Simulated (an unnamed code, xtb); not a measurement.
**Two isomers of C5H5NOSi**

We compare I, `N#C[SiH2]c1ccco1`, a singlet, with II, `N#CC1=CO[SiH2]C=C1`, a singlet. Both are isolated molecules in the gas phase, relaxed with B3LYP/def2-SVP; the shapes shown needn't be the lowest conformers.

I (Å):

```yaml
atoms:
  - { symbol: C, position_ang: [0.4166, 3.3762, -1.2399] }
  - { symbol: C, position_ang: [-0.2520, 0.8564, 0.1925] }
  - { symbol: C, position_ang: [-1.5715, 0.8096, -0.1915] }
  - { symbol: C, position_ang: [-2.1311, -0.3690, 0.3959] }
  - { symbol: C, position_ang: [-1.1141, -0.9568, 1.0951] }
  - { symbol: N, position_ang: [-0.0403, 4.1971, -1.9220] }
  - { symbol: O, position_ang: [0.0213, -0.2329, 0.9829] }
  - { symbol: Si, position_ang: [1.1362, 2.0494, -0.1432] }
  - { symbol: H, position_ang: [2.2696, 1.4262, -0.8756] }
  - { symbol: H, position_ang: [1.6423, 2.7103, 1.0883] }
  - { symbol: H, position_ang: [-2.0799, 1.5370, -0.8220] }
  - { symbol: H, position_ang: [-3.1535, -0.7306, 0.3090] }
  - { symbol: H, position_ang: [-1.0503, -1.8592, 1.6988] }
```

II (Å):

```yaml
atoms:
  - { symbol: C, position_ang: [-0.8271, -0.2873, -2.1729] }
  - { symbol: C, position_ang: [-0.5839, 0.4738, -0.9842] }
  - { symbol: C, position_ang: [0.0811, 1.6643, -1.1004] }
  - { symbol: C, position_ang: [-0.8894, 0.5706, 1.5004] }
  - { symbol: C, position_ang: [-1.0537, -0.0473, 0.3050] }
  - { symbol: N, position_ang: [-1.0332, -0.9179, -3.1272] }
  - { symbol: O, position_ang: [0.3724, 2.4674, -0.0870] }
  - { symbol: Si, position_ang: [-0.0117, 2.1989, 1.5691] }
  - { symbol: H, position_ang: [0.4231, 2.0354, -2.0724] }
  - { symbol: H, position_ang: [-0.8348, 3.3514, 2.0280] }
  - { symbol: H, position_ang: [1.2682, 2.2049, 2.3297] }
  - { symbol: H, position_ang: [-1.2874, 0.0766, 2.3930] }
  - { symbol: H, position_ang: [-1.5721, -1.0112, 0.2574] }
```

Quicker runs give these differences E(II) − E(I): GFN2-xTB −1.132 eV; HF/STO-3G +0.469 eV (at GFN2-xTB geometries); r2SCAN-D4/def2-SVP −0.545 eV (at GFN2-xTB geometries).

Task: Estimate E(II) − E(I) at the level CCSD(T)/def2-SVP + ΔMP2/def2-TZVPP.

Result: Calculated at CCSD(T)/def2-SVP + ΔMP2/def2-TZVPP: E(II) − E(I) = −0.627 eV, so structure II lies lower.

The same difference at several levels:

```tsv
level	geometry	E(II) − E(I) (eV)	departure from the last row (eV)	job, with rough time for the two
GFN2-xTB	GFN2-xTB	−1.132	−0.505	optimisation
HF/STO-3G	GFN2-xTB	+0.469	+1.096	single point, 0.32 s
r2SCAN-D4/def2-SVP	GFN2-xTB	−0.545	+0.083	single point, 3.3 s
B3LYP/def2-SVP	B3LYP/def2-SVP	−0.621	+0.006	optimisation, 25 s
HF/def2-SVP	B3LYP/def2-SVP	−0.770	−0.143	part of the CCSD(T) run
MP2/def2-SVP	B3LYP/def2-SVP	−0.512	+0.115	part of the CCSD(T) run
CCSD(T)/def2-SVP	B3LYP/def2-SVP	−0.601	+0.026	single point
CCSD(T)/def2-SVP + ΔMP2/def2-TZVPP	B3LYP/def2-SVP	−0.627		single point, 57 s
```

As drawn, II has 2 C–C, 2 C=C, 1 C–O, 1 O–Si in place of 1 C–Si, 3 C∷C, 2 C∷O (∷ is an aromatic bond). Structure I has a 5-membered ring (with an aromatic ring), II a 6-membered ring.

HF/STO-3G puts the two in the other order. The largest departure from CCSD(T)/def2-SVP + ΔMP2/def2-TZVPP is that of HF/STO-3G, 1.096 eV. The last row adds to CCSD(T) the change of the MP2 difference between the two basis sets, here −0.026 eV.

With thermal terms from frequencies at re-optimised GFN2-xTB minima (ideal gas, soft modes damped towards free rotors, one conformer each, 298.15 K, 1 atm): on the last row, ΔE + ΔZPE = −0.623, ΔH = −0.634, ΔG = −0.596 eV.

The correlated steps freeze 12 core orbitals. Codes used: unnamed code, xtb 6.7.1; the last row on 4 threads of Arm Neoverse V2 on a shared host.

Wall-clock times with 13 atoms in the input: unnamed code (10 runs), 0.16 to 21 s each. They ran on 4 threads of Arm Neoverse V2. The times give a sense of scale. The machines were shared, so the times are rough. The unnamed code was a development build.
